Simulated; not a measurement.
C8H21N3Sn⁺, that is Sn(vinyl)(NHEt)3 with one electron fewer. The state is a doublet with charge 1. Geometry PBE-D4/def2-SVP; atoms count from 1.

| atom | x (Å) | y (Å) | z (Å) |
| --- | --- | --- | --- |
| Sn1 | -0.3406 | -0.0442 | 0.5904 |
| C2 | -1.9310 | 1.0556 | 1.4782 |
| C3 | -1.8765 | 2.3976 | 1.5478 |
| H4 | -2.7773 | 0.4833 | 1.8945 |
| H5 | -1.0333 | 2.9873 | 1.1493 |
| H6 | -2.6923 | 2.9724 | 2.0221 |
| N7 | 0.7742 | 1.3401 | -0.5541 |
| C8 | 2.1503 | 1.1183 | -0.9322 |
| C9 | 2.3558 | 0.8137 | -2.4191 |
| H10 | 0.2711 | 1.9790 | -1.1872 |
| H11 | 2.7292 | 2.0412 | -0.6697 |
| H12 | 2.5602 | 0.3159 | -0.2809 |
| H13 | 1.8335 | -0.1235 | -2.7013 |
| H14 | 3.4343 | 0.6929 | -2.6408 |
| H15 | 1.9698 | 1.6303 | -3.0635 |
| N16 | -0.9417 | -1.1993 | -1.0442 |
| C17 | -2.0697 | -0.9136 | -1.9104 |
| C18 | -1.6838 | -0.3260 | -3.2723 |
| H19 | -0.2254 | -1.7865 | -1.4951 |
| H20 | -2.6256 | -1.8697 | -2.0752 |
| H21 | -2.7726 | -0.2406 | -1.3751 |
| H22 | -1.1707 | 0.6498 | -3.1495 |
| H23 | -2.5876 | -0.1703 | -3.8945 |
| H24 | -1.0051 | -1.0047 | -3.8288 |
| N25 | 1.1746 | -1.0747 | 1.4924 |
| C26 | 1.3362 | -0.9894 | 2.9531 |
| C27 | 0.2646 | -1.7005 | 3.7780 |
| H28 | 1.2033 | -2.0535 | 1.1718 |
| H29 | 2.3387 | -1.4091 | 3.1917 |
| H30 | 1.3909 | 0.0844 | 3.2350 |
| H31 | -0.7398 | -1.2571 | 3.5993 |
| H32 | 0.4748 | -1.6192 | 4.8638 |
| H33 | 0.2112 | -2.7801 | 3.5262 |

In the def2 sets Sn takes a core potential; there is no spin–orbit coupling. Single mean-field runs in def2-TZVP are fitted with def2-universal-jkfit.

Estimate the Mulliken populations of the heavy atoms from the PBE0/def2-TZVP orbitals of the program.


```json
{"atom": "Sn1", "charge (e)": "1.08", "spin (α − β)": "-0.08"}
{"atom": "C2", "charge (e)": "-0.37", "spin (α − β)": "0.00"}
{"atom": "C3", "charge (e)": "-0.22", "spin (α − β)": "0.00"}
{"atom": "N7", "charge (e)": "-0.41", "spin (α − β)": "0.59"}
{"atom": "C8", "charge (e)": "-0.12", "spin (α − β)": "-0.02"}
{"atom": "C9", "charge (e)": "-0.37", "spin (α − β)": "0.03"}
{"atom": "N16", "charge (e)": "-0.45", "spin (α − β)": "0.43"}
{"atom": "C17", "charge (e)": "-0.12", "spin (α − β)": "-0.02"}
{"atom": "C18", "charge (e)": "-0.37", "spin (α − β)": "0.03"}
{"atom": "N25", "charge (e)": "-0.55", "spin (α − β)": "0.00"}
{"atom": "C26", "charge (e)": "-0.13", "spin (α − β)": "0.00"}
{"atom": "C27", "charge (e)": "-0.37", "spin (α − β)": "0.00"}
```
Mulliken values and Mayer orders depend strongly on the basis.

Where does the spin sit?

Summed by element: Sn -0.08, C 0.01, H 0.06, N 1.02, of 1 unpaired in all. Largest on single atoms: N7 0.59, N16 0.43, Sn1 -0.08.

And the Mayer bond orders between bonded heavy atoms (over 0.3)?

Sn1–C2 0.92 (2.13 Å); Sn1–N7 0.69 (2.11 Å); Sn1–N16 0.80 (2.09 Å); Sn1–N25 1.02 (2.04 Å); C2–C3 1.91 (1.34 Å); N7–C8 0.98 (1.44 Å); C8–C9 1.01 (1.53 Å); N16–C17 0.96 (1.45 Å); C17–C18 1.01 (1.53 Å); N25–C26 0.95 (1.47 Å); C26–C27 1.01 (1.53 Å).
